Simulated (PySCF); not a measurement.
Write Cartesian coordinates for InChI=1S/CH7B2PS/c1-3(4)5-2/h2,4H2,1H3 as optimised with PBE0-D3(BJ)/def2-SVP.

```xyz
12
CH7B2PS angstrom
B      2.4357   -0.1840    0.5430
S      1.1449   -1.1804   -0.1883
B     -0.4451   -0.2811    0.0221
C     -1.7360   -1.1435   -0.1926
P     -0.5562    1.5083    0.6760
H      3.5481   -0.6439    0.5008
H      2.2050    0.8742    1.0695
H     -2.6214   -0.5622   -0.4877
H     -1.5849   -1.9690   -0.9051
H     -1.9730   -1.6171    0.7795
H      0.4326    2.1478   -0.1176
H     -1.6863    1.9205   -0.0851
```

Any rigid rotation of these coordinates is as good. Atoms count from 1 in this order. Of the pairs four or more bonds apart, P5···H7 is among the closest relative to their van der Waals radii: 2.86 Å, 95 % of the sum of Bondi's values. B3 (three-coordinate boron) is planar (angles 123.2°, 121.0° and 115.3°, sum 359.5°, 0.07 Å off the plane of its three neighbours). The B–S distances run from 1.787 Å (B1–S2, drawn single) to 1.839 Å (S2–B3, drawn single), a spread of 0.052 Å. B1 (three-coordinate boron) is planar (angles 122.0°, 121.9° and 116.1°, sum 360.0°, 0.01 Å off the plane of its three neighbours).

Bonds between heavy atoms (Å): B1–S2 1.787, S2–B3 1.839, B3–C4 1.567, B3–P5 1.908.

Theory: PBE0-D3(BJ)/def2-SVP geometry optimisation, gas phase (PySCF 2.14.0).

Point group: C1 (no symmetry element, even within 0.4 Å). Stationary, but not proved a minimum. One conformer, not necessarily the lowest (H–B1–S2–B3 179° and 1°, B1–S2–B3–C4 -164°, S2–B3–P5–H 48° and 147°).

The PBE0-D3(BJ)/def2-SVP geometry optimisation behind this (12 atoms in its input) took 31 s of wall time on one thread of Arm Neoverse V1, with a peak memory of 0.47 GiB. The host was shared with other jobs.
